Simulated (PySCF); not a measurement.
FRb (SMILES [F][Rb]), singlet, geometry from GFN2-xTB (such geometries of metal compounds can be far from the true shape) (core potentials on Rb).

PySCF was given this input:
```python
from pyscf import gto, scf, dft

mol = gto.M(
    atom='''
Rb   -0.000000   -0.000000   -0.430500
F     0.000000    0.000000    1.769833
''',
    basis='def2-svpd',
    ecp={'Rb': 'def2-svpd'},
    charge=0,
    spin=0,
    verbose=3,
)

mf = dft.RKS(mol)
mf.xc = 'b97m_v'
mf.grids.atom_grid = (99, 590)
mf.grids.prune = None
mf.kernel()
```

Task: What HOMO energy does B97M-V/def2-SVPD (PySCF) give?

Result: -4.95 eV

Task: What is the computed Mulliken (on the basis functions themselves) charges in atom order (B97M-V/def2-SVPD)?

Result: Rb1 0.90, F2 -0.90
